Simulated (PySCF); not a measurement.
Species: Mo(NCO)F5, CF5MoNO (singlet state).
Bonds: Mo1–N2, Mo1–F5, Mo1–F6, Mo1–F7, Mo1–F8, Mo1–F9, N2–C3, C3–O4.

Method: PBE0-D3(BJ)/def2-SVP geometry optimisation, gas phase, def2 core potentials past Kr in PySCF; density fitting, grid level 1; the optimiser is geomeTRIC in internal coordinates, started from a GFN2-xTB structure with every atom displaced at random (about 0.03 Å).

Step 0: E = -19985.6618 eV
```
atom  x, y, z in Å  |  force x, y, z in eV/Å
Mo1     0.0609   -0.0757   -0.7935   -5.072   8.328  -0.844
N2     -0.0164   -0.0222    1.0656   -0.291  -0.127  -0.964
C3     -0.0595   -0.0124    2.2484    1.343   0.200   4.524
O4      0.1006    0.0034    3.4123   -0.884  -0.045  -1.371
F5     -0.0089   -0.0057   -2.6102    0.138  -0.285  -1.024
F6      1.7352    0.0171   -0.8540    7.265   0.079  -0.195
F7     -1.7189   -0.0092   -0.8472   -2.455   0.050  -0.071
F8      0.0384    1.7649   -0.8504   -0.018   0.535   0.145
F9      0.0014   -1.7297   -0.7966   -0.027  -8.736  -0.201
```

**Question.** Estimate the geometry and energy of step 1. (The exact step hangs on the optimiser's Hessian estimate; all steps are aligned on step 0, rigid shifts and turns removed.)

**Answer.** E = -19986.9269 eV, largest force 2.461 eV/Å
```
atom  x, y, z in Å  |  force x, y, z in eV/Å
Mo1     0.0446   -0.0649   -0.8182   -1.360   2.048  -0.086
N2      0.0044    0.0003    1.0955   -0.215  -0.587  -0.893
C3     -0.0246    0.0275    2.3027    0.775   0.105   1.354
O4      0.0723    0.0561    3.4623   -0.461  -0.018  -0.644
F5     -0.0265    0.0016   -2.6582    0.282   0.034   0.407
F6      1.8493   -0.0429   -0.8603    0.527   0.071  -0.082
F7     -1.7871    0.0291   -0.8851    0.120  -0.409   0.121
F8     -0.0295    1.7866   -0.7527    0.410  -0.560  -0.362
F9      0.0298   -1.8629   -0.9116   -0.079  -0.684   0.184
```

The energy changes by -1.2651 eV. The first-order estimate −F·Δx gives -2.6656 eV and the mean of the old and new forces, exact on a quadratic surface, -1.3741 eV. The step makes an angle of 56° with the force vector and moves no atom by more than 0.178 Å.

What follows is the cost of the whole optimisation. The run took 1.8 min of wall time on one thread, Arm Neoverse V2 (aarch64) (shared host), and the process peaked at 0.55 GiB of memory.
